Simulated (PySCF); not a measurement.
Members of one series of related molecules.

All values: wB97X-D/def2-SVPD (PySCF) at PBE0-D3(BJ)/def2-SVP geometries, gas phase, one conformer each. Core orbitals are frozen in the response; Δα² is half the sum of the squared differences of the principal polarisabilities. The calculation is non-relativistic, for germanium too.

Question: Rank by vertical ionisation energy (ΔSCF), lowest first.
A. `CO[CH2][GeH2][GeH2][SiH3]`
B. `[SiH3][GeH2][GeH2][SH]`
C. `F[CH2][GeH2][GeH2][SiH3]`
D. `C/N=[CH]\[GeH2][GeH2][SiH3]`
E. `CN(C)[C](=O)[GeH2][GeH2][SiH3]`
F. `C[N](C)[GeH2][GeH2][SiH3]`

Answer: F (7.79 eV), D (8.74 eV), E (8.87 eV), B (9.05 eV), A (9.28 eV), C (9.61 eV).

Question: Rank by HOMO energy, lowest first.
A. `C/N=[CH]\[GeH2][GeH2][SiH3]`
B. `CN(C)[C](=O)[GeH2][GeH2][SiH3]`
C. `CO[CH2][GeH2][GeH2][SiH3]`
D. `C#[C][GeH2][GeH2][SiH3]`
E. `F[CH2][GeH2][GeH2][SiH3]`
F. `C[N](C)[GeH2][GeH2][SiH3]`

Answer: E (-9.50 eV), D (-9.35 eV), C (-9.22 eV), B (-8.96 eV), A (-8.67 eV), F (-7.85 eV).

Question: Rank by dipole moment, highest first.
A. `[CH3:1]/[N:2]=[CH:3]\[GeH2:4][GeH2:5][SiH3:6]` with N2–C3–Ge4–Ge5 -77°, C3–Ge4–Ge5–Si6 56°
B. `[CH3:1][N:2]([CH3:3])[C:4](=[O:5])[GeH2:6][GeH2:7][SiH3:8]` with C1–N2–C4–O5 179°, N2–C4–Ge6–Ge7 -176°, C4–Ge6–Ge7–Si8 -44°
C. `[H]/[N:1]=[CH:2]\[GeH2:3][GeH2:4][SiH3:5]` with N1–C2–Ge3–Ge4 -111°, C2–Ge3–Ge4–Si5 -177°
D. `[SiH3:1][GeH2:2][GeH2:3][SH:4]` with Si1–Ge2–Ge3–S4 -175°, Ge2–Ge3–S4–H -57°
E. `[CH:1]#[C:2][GeH2:3][GeH2:4][SiH3:5]` with C2–Ge3–Ge4–Si5 49°
F. `[CH3:1][O:2][B:3]([O:4][CH3:5])[GeH2:6][GeH2:7][SiH3:8]` with C1–O2–B3–O4 179°, O2–B3–O4–C5 0°, O2–B3–Ge6–Ge7 -179°, B3–Ge6–Ge7–Si8 3°

Answer: B (4.01 D), F (2.86 D), C (2.07 D), D (1.71 D), A (1.16 D), E (0.30 D).

All values together:

```json
{"SMILES": "CO[CH2][GeH2][GeH2][SiH3]", "formula": "C2H12Ge2OSi", "μ (D)": "2.03", "HOMO (eV)": "-9.22", "LUMO (eV)": "1.51", "α (Å³)": "18.82", "Δα (Å³)": "4.58", "electrons": "110", "α per electron (Å³)": "0.171", "ΔSCF removal energy (eV)": "9.28"}
{"SMILES": "CC#[C][GeH2][GeH2][SiH3]", "formula": "C3H10Ge2Si", "μ (D)": "1.13", "HOMO (eV)": "-9.01", "LUMO (eV)": "1.40", "α (Å³)": "19.70", "Δα (Å³)": "6.50", "electrons": "106", "α per electron (Å³)": "0.186", "ΔSCF removal energy (eV)": "9.08"}
{"SMILES": "C/N=[CH]\\[GeH2][GeH2][SiH3]", "formula": "C2H11Ge2NSi", "μ (D)": "1.16", "HOMO (eV)": "-8.67", "LUMO (eV)": "0.71", "α (Å³)": "19.28", "Δα (Å³)": "5.38", "electrons": "108", "α per electron (Å³)": "0.178", "ΔSCF removal energy (eV)": "8.74"}
{"SMILES": "C#[C][GeH2][GeH2][SiH3]", "formula": "C2H8Ge2Si", "μ (D)": "0.30", "HOMO (eV)": "-9.35", "LUMO (eV)": "1.27", "α (Å³)": "17.55", "Δα (Å³)": "4.76", "electrons": "98", "α per electron (Å³)": "0.179", "ΔSCF removal energy (eV)": "9.46"}
{"SMILES": "F[CH2][GeH2][GeH2][SiH3]", "formula": "CH9FGe2Si", "μ (D)": "1.43", "HOMO (eV)": "-9.50", "LUMO (eV)": "1.34", "α (Å³)": "16.38", "Δα (Å³)": "4.44", "electrons": "102", "α per electron (Å³)": "0.161", "ΔSCF removal energy (eV)": "9.61"}
{"SMILES": "CO[B](OC)[GeH2][GeH2][SiH3]", "formula": "C2H13BGe2O2Si", "μ (D)": "2.86", "HOMO (eV)": "-9.15", "LUMO (eV)": "1.47", "α (Å³)": "21.61", "Δα (Å³)": "7.90", "electrons": "124", "α per electron (Å³)": "0.174", "ΔSCF removal energy (eV)": "9.18"}
{"SMILES": "CN(C)[C](=O)[GeH2][GeH2][SiH3]", "formula": "C3H13Ge2NOSi", "μ (D)": "4.01", "HOMO (eV)": "-8.96", "LUMO (eV)": "1.46", "α (Å³)": "21.82", "Δα (Å³)": "7.97", "electrons": "124", "α per electron (Å³)": "0.176", "ΔSCF removal energy (eV)": "8.87"}
{"SMILES": "C=[N][GeH2][GeH2][SiH3]", "formula": "CH9Ge2NSi", "μ (D)": "1.49", "HOMO (eV)": "-8.69", "LUMO (eV)": "1.07", "α (Å³)": "17.31", "Δα (Å³)": "4.29", "electrons": "100", "α per electron (Å³)": "0.173", "ΔSCF removal energy (eV)": "8.76"}
{"SMILES": "[H]/N=[CH]\\[GeH2][GeH2][SiH3]", "formula": "CH9Ge2NSi", "μ (D)": "2.07", "HOMO (eV)": "-8.92", "LUMO (eV)": "0.66", "α (Å³)": "17.88", "Δα (Å³)": "8.44", "electrons": "100", "α per electron (Å³)": "0.179", "ΔSCF removal energy (eV)": "9.09"}
{"SMILES": "C[N](C)[GeH2][GeH2][SiH3]", "formula": "C2H13Ge2NSi", "μ (D)": "0.53", "HOMO (eV)": "-7.85", "LUMO (eV)": "1.40", "α (Å³)": "19.86", "Δα (Å³)": "7.77", "electrons": "110", "α per electron (Å³)": "0.181", "ΔSCF removal energy (eV)": "7.79"}
{"SMILES": "[SiH3][GeH2][GeH2][SH]", "formula": "Ge2H8SSi", "μ (D)": "1.71", "HOMO (eV)": "-8.85", "LUMO (eV)": "0.83", "α (Å³)": "18.12", "Δα (Å³)": "8.61", "electrons": "102", "α per electron (Å³)": "0.178", "ΔSCF removal energy (eV)": "9.05"}
```

Conformers: `[CH3:1][O:2][CH2:3][GeH2:4][GeH2:5][SiH3:6]` with C1–O2–C3–Ge4 -179°, O2–C3–Ge4–Ge5 -8°, C3–Ge4–Ge5–Si6 -40°; `[CH3:1][C:2]#[C:3][GeH2:4][GeH2:5][SiH3:6]` with C3–Ge4–Ge5–Si6 -39°; `[CH3:1]/[N:2]=[CH:3]\[GeH2:4][GeH2:5][SiH3:6]` with N2–C3–Ge4–Ge5 -77°, C3–Ge4–Ge5–Si6 56°; `[CH:1]#[C:2][GeH2:3][GeH2:4][SiH3:5]` with C2–Ge3–Ge4–Si5 49°; `[F:1][CH2:2][GeH2:3][GeH2:4][SiH3:5]` with F1–C2–Ge3–Ge4 -42°, C2–Ge3–Ge4–Si5 -45°; `[CH3:1][O:2][B:3]([O:4][CH3:5])[GeH2:6][GeH2:7][SiH3:8]` with C1–O2–B3–O4 179°, O2–B3–O4–C5 0°, O2–B3–Ge6–Ge7 -179°, B3–Ge6–Ge7–Si8 3°; `[CH3:1][N:2]([CH3:3])[C:4](=[O:5])[GeH2:6][GeH2:7][SiH3:8]` with C1–N2–C4–O5 179°, N2–C4–Ge6–Ge7 -176°, C4–Ge6–Ge7–Si8 -44°; `[CH2:1]=[N:2][GeH2:3][GeH2:4][SiH3:5]` with C1–N2–Ge3–Ge4 1°, N2–Ge3–Ge4–Si5 -69°; `[H]/[N:1]=[CH:2]\[GeH2:3][GeH2:4][SiH3:5]` with N1–C2–Ge3–Ge4 -111°, C2–Ge3–Ge4–Si5 -177°; `[CH3:1][N:2]([CH3:3])[GeH2:4][GeH2:5][SiH3:6]` with C1–N2–Ge4–Ge5 71°, N2–Ge4–Ge5–Si6 171°; `[SiH3:1][GeH2:2][GeH2:3][SH:4]` with Si1–Ge2–Ge3–S4 -175°, Ge2–Ge3–S4–H -57°.

By how much does the ΔSCF value exceed −ε(HOMO) over the species that have both?

By -0.09 to 0.20 eV, 0.07 eV on average, over 11 species.

Time and hardware: 11 timed runs behind this (TDDFT wB97X-D/def2-SVPD; inputs of 12 to 21 atoms) needed 2.1 to 15 min of wall time each (median 4.7 min), on one thread of various Arm Neoverse processors. The hosts were shared, so the times are rough.
